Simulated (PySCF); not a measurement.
Calculation: r2SCAN-D4/def2-TZVP (PySCF). Isolated molecules, 0 K electronic values unless said otherwise. One relaxed conformer stands for a flexible species; it need not be the lowest. Delta-SCF ions had no search for a lower state. Excitations are Tamm–Dancoff values on a coarser integration grid. The basis has no diffuse functions, so Rydberg states are missing or too high.

Reference species (SMILES): `C[SiH2]CO` (C–Si–C–O torsion 173°, Si–C–O–H torsion -54°) (neutral, multiplicity 1).

The S1–T1 gap (TDA) comes out as 0.46 eV. The S1 oscillator strength is 0.002, the S1 excitation (TDA) is 6.45 eV and the vertical ionisation energy (Delta-SCF) comes out as 9.52 eV.

Changed species: `C[C@@H](O)[SiH3]` (Si–C–O–H torsion 178°).

Question: What does the change do to the S1–T1 gap (TDA), S1 oscillator strength, S1 excitation (TDA) and vertical ionisation energy (Delta-SCF)?

Answer: the S1–T1 gap (TDA) falls by 0.16 eV, to 0.30 eV; the S1 oscillator strength is nearly the same; the S1 excitation (TDA) rises by 0.57 eV, to 7.02 eV; the vertical ionisation energy (Delta-SCF) rises by 0.50 eV, to 10.02 eV.
